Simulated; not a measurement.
Consider the ligand exchange at the Si–O bond: `CSBO[SiH3]` + `OC(O)=S` → `OC(=S)O[SiH3]` + `CSBO`.

Isolated molecules relaxed with PBE0-D4/def2-TZVP; ΔE leaves out vibrations. CCSD(T)/CBS adds triple-zeta CCSD(T) − MP2 to the extrapolated MP2 energy (def2 sets, frozen cores). Functionals use def2-TZVPP. B3LYP here is the variant with VWN-RPA as its local correlation; programs differ in this. One conformer a species, not always the lowest.

```csv
level,ΔE (kcal/mol),difference from CCSD(T)/CBS
PBE-D4,-2.1,-0.5
r2SCAN-D4,-1.4,0.2
PBE0-D4,-1.9,-0.3
B3LYP-D4,-1.0,0.6
ωB97X-V,-1.7,-0.1
ωB97M-V,-1.9,-0.3
B2PLYP,-1.3,0.3
PBE,-2.0,-0.4
r2SCAN,-1.4,0.2
PBE0,-1.9,-0.3
B3LYP,-0.8,0.8
HF/def2-TZVPP,0.1,1.7
MP2/def2-TZVPP,-2.0,-0.4
SCS-MP2/def2-TZVPP,-1.6,0.0
CCSD/def2-TZVPP,-1.4,0.2
CCSD(T)/def2-TZVPP,-1.7,-0.1
HF/def2-QZVPP,0.3,1.9
MP2/def2-QZVPP,-1.9,-0.3
SCS-MP2/def2-QZVPP,-1.4,0.2
HF/CBS(def2),0.3,1.9
MP2/CBS(def2),-1.9,-0.3
CCSD/CBS(def2),-1.3,0.3
CCSD(T)/CBS,-1.6,0
```

Largest T1 diagnostic among the species: 0.016.

In def2-TZVPP, CCSD(T) changes the Hartree–Fock value by −1.8 kcal/mol (the triples alone add −0.3 kcal/mol) and MP2 changes it by −2.1 kcal/mol.

CCSD(T)/CBS has its own doubt, a few kJ/mol and more with outer-core shells, so smaller differences from it don't rank the levels.

Wall times of runs on species here (6 to 12 atoms): PBE-D4/def2-TZVPP single point (4 runs), 1.1 to 2.8 s each; PBE0-D4/def2-TZVP vibrational analysis (3 runs), 34 s to 2.8 min each. They ran on 2 to 4 threads of various Arm Neoverse and Intel Xeon processors. The hosts were shared, so the times are rough. The program was a development build.
